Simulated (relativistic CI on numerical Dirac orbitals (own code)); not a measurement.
Inner-shell lines of Tm53+

Method of calculation: Dirac-Coulomb-Breit CI, orbitals from a KLI potential per configuration, QED by a radiative potential, valence Slater integrals scaled by 0.9 (own radial code, finite nucleus).

CI space (outside the closed core 1s2 2p6): 2s2.3s2.3p4, 2s.3s2.3p5, 2s.3s2.3p4.4p, 2s.3s.3p6, 2s.3s.3p5.4p, 2s2.3s.3p5. Levels of other configurations are missing.

The table holds the strongest lines. The upper levels have an inner-shell vacancy. Auger decay, open to those above the ionisation limit, is not computed, and radiative decays to configurations outside the model are missing too. Absolute energies can be off by a few tenths of a per cent, and at this charge the scaling can make term splittings too narrow, so close lines can change order. LS names give the leading component, which can be well under half, for lower levels too. Brackets number the levels in order of energy.

```csv
E (eV),Upper,Lower,A (s⁻¹),gA (s⁻¹)
8523.0,2s.3s.3p6 3S_1 [14],2s2.3s.3p5 3P°_1 [9],2.31e+14,6.93e+14
8529.3,2s.3s2.3p5 3P°_2 [10],2s2.3s2.3p4 1D_2 [4],1.84e+14,9.22e+14
8531.9,2s.3s2.3p5 3P°_1 [13],2s2.3s2.3p4 3P_0 [7],2.60e+14,7.79e+14
8534.3,2s.3s2.3p5 1P°_1 [11],2s2.3s2.3p4 1D_2 [4],3.40e+14,1.02e+15
8537.8,2s.3s2.3p5 3P°_2 [10],2s2.3s2.3p4 3P_1 [3],1.95e+14,9.77e+14
8764.3,2s.3s.3p6 3S_1 [14],2s2.3s.3p5 1P°_1 [6],1.24e+14,3.72e+14
8774.2,2s.3s2.3p5 1P°_1 [11],2s2.3s2.3p4 1S_0 [2],1.86e+14,5.59e+14
8786.7,2s.3s2.3p5 3P°_2 [10],2s2.3s2.3p4 3P_2 [1],2.93e+14,1.46e+15
8788.3,2s.3s2.3p5 3P°_1 [13],2s2.3s2.3p4 1D_2 [4],4.82e+14,1.45e+15
8791.0,2s.3s.3p6 1S_0 [15],2s2.3s.3p5 1P°_1 [6],4.19e+14,4.19e+14
8791.7,2s.3s2.3p5 1P°_1 [11],2s2.3s2.3p4 3P_2 [1],4.53e+14,1.36e+15
8793.5,2s.3s.3p6 3S_1 [14],2s2.3s.3p5 3P°_2 [5],4.69e+14,1.41e+15
8795.4,2s.3s2.3p5 3P°_0 [12],2s2.3s2.3p4 3P_1 [3],5.62e+14,5.62e+14
11011.7,2s.3s.3p5.4p 3D_3 [55],2s2.3s.3p5 3P°_2 [5],8.97e+13,6.28e+14
11023.4,2s.3s2.3p4.4p 3D°_3 [17],2s2.3s2.3p4 3P_2 [1],9.37e+13,6.56e+14
11025.3,2s.3s2.3p4.4p 3P°_1 [21],2s2.3s2.3p4 1S_0 [2],9.56e+13,2.87e+14
11027.5,2s.3s.3p5.4p 3D_2 [61],2s2.3s.3p5 1P°_1 [6],7.92e+13,3.96e+14
11028.3,2s.3s2.3p4.4p 3P°_1 [18],2s2.3s2.3p4 3P_2 [1],9.85e+13,2.96e+14
11029.4,2s.3s2.3p4.4p 3D°_3 [36],2s2.3s2.3p4 1D_2 [4],9.57e+13,6.70e+14
11029.7,2s.3s2.3p4.4p 3D°_2 [19],2s2.3s2.3p4 3P_2 [1],5.82e+13,2.91e+14
11030.9,2s.3s2.3p4.4p 5D°_2 [33],2s2.3s2.3p4 3P_1 [3],7.45e+13,3.73e+14
11111.5,2s.3s.3p5.4p 3P_2 [63],2s2.3s.3p5 3P°_2 [5],8.90e+13,4.45e+14
11112.8,2s.3s.3p5.4p 5P_3 [64],2s2.3s.3p5 3P°_2 [5],7.09e+13,4.96e+14
11116.2,2s.3s.3p5.4p 3D_2 [72],2s2.3s.3p5 1P°_1 [6],7.84e+13,3.92e+14
11118.1,2s.3s.3p5.4p 3P_1 [65],2s2.3s.3p5 3P°_2 [5],1.36e+14,4.07e+14
11121.1,2s.3s2.3p4.4p 3D°_3 [23],2s2.3s2.3p4 3P_2 [1],4.58e+13,3.20e+14
11124.2,2s.3s.3p5.4p 3D_3 [66],2s2.3s.3p5 3P°_2 [5],6.57e+13,4.60e+14
11126.9,2s.3s2.3p4.4p 3P°_2 [25],2s2.3s2.3p4 3P_2 [1],1.27e+14,6.37e+14
11127.3,2s.3s.3p5.4p 3P_2 [67],2s2.3s.3p5 3P°_2 [5],5.69e+13,2.84e+14
11128.1,2s.3s2.3p4.4p 3D°_3 [27],2s2.3s2.3p4 3P_2 [1],1.11e+14,7.77e+14
11129.3,2s.3s2.3p4.4p 1P°_1 [31],2s2.3s2.3p4 1S_0 [2],1.26e+14,3.78e+14
11129.5,2s.3s.3p5.4p 3P_2 [76],2s2.3s.3p5 1P°_1 [6],5.73e+13,2.86e+14
11130.6,2s.3s2.3p4.4p 3D°_2 [42],2s2.3s2.3p4 3P_1 [3],1.03e+14,5.16e+14
11131.7,2s.3s2.3p4.4p 3D°_3 [48],2s2.3s2.3p4 1D_2 [4],1.40e+14,9.77e+14
11136.2,2s.3s2.3p4.4p 1D°_2 [51],2s2.3s2.3p4 1D_2 [4],9.86e+13,4.93e+14
```

Time and hardware: the run behind this needed 0.43 s on one thread (processor not recorded).
